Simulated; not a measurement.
**A geometry optimisation of CH6AlMgSi with r2SCAN-D4/def2-SVP**

The starting geometry of this gas-phase doublet was optimised with GFN2-xTB.

```
atom    x (Å)   y (Å)    z (Å)
   C   1.2246  1.3861   0.7485
  Al   1.9301  1.7529   2.6400
  Mg  -0.4838  0.8851   3.7081
  Si  -0.1109  0.1900   1.2831
   H  -1.1395  0.5551   5.1424
   H   1.7986  0.2842   3.4780
   H   1.9063  1.0067  -0.0206
   H   0.7979  2.3285   0.3736
   H   0.6638  2.7226   3.2422
   H   3.3211  2.3946   2.8811
```

Question: Predict what it relaxes into with r2SCAN-D4/def2-SVP.

Answer: A new bond forms, giving a structure with H6 bridging Al2 and Si4, H9 bridging Al2 and Mg3, given below by its coordinates. Distances that change by over a tenth: Al2–Mg3 (2.78 → 3.10 Å), Al2–Si4 (2.91 → 2.57 Å), Al2–H6 (1.70 → 1.89 Å). Contacts that close: Si4–H6 (2.91 → 1.65 Å).

The energy falls by 0.85 eV over 21 steps:

```json
{"step": "1", "E − E(last) (eV)": "0.853"}
{"step": "3", "E − E(last) (eV)": "0.345"}
{"step": "5", "E − E(last) (eV)": "0.273"}
{"step": "8", "E − E(last) (eV)": "0.082"}
{"step": "10", "E − E(last) (eV)": "0.023"}
{"step": "12", "E − E(last) (eV)": "0.010"}
{"step": "14", "E − E(last) (eV)": "0.003"}
{"step": "17", "E − E(last) (eV)": "0.000"}
{"step": "19", "E − E(last) (eV)": "0.000"}
{"step": "21", "E − E(last) (eV)": "0.000"}
```

Final geometry (Å):

```json
{"atom": "C", "x (Å)": "1.1174", "y (Å)": "1.5181", "z (Å)": "0.7865"}
{"atom": "Al", "x (Å)": "2.0008", "y (Å)": "1.9210", "z (Å)": "2.5008"}
{"atom": "Mg", "x (Å)": "-0.6178", "y (Å)": "0.9481", "z (Å)": "3.8409"}
{"atom": "Si", "x (Å)": "0.5939", "y (Å)": "-0.0738", "z (Å)": "1.6917"}
{"atom": "H", "x (Å)": "-1.7517", "y (Å)": "1.1195", "z (Å)": "5.0978"}
{"atom": "H", "x (Å)": "1.9226", "y (Å)": "0.0376", "z (Å)": "2.6643"}
{"atom": "H", "x (Å)": "1.9117", "y (Å)": "1.4027", "z (Å)": "0.0259"}
{"atom": "H", "x (Å)": "0.2790", "y (Å)": "2.0852", "z (Å)": "0.3583"}
{"atom": "H", "x (Å)": "0.9414", "y (Å)": "2.2383", "z (Å)": "3.7420"}
{"atom": "H", "x (Å)": "3.5108", "y (Å)": "2.3088", "z (Å)": "2.7681"}
```

No frequencies were run, so the end isn't proven a minimum. Open shells are spin-unrestricted. Run with an electronic-structure code, 4.5 min on 2 threads of Intel(R) Xeon(R) Processor @ 2.50GHz (Skylake/Cascade Lake), on a shared host.
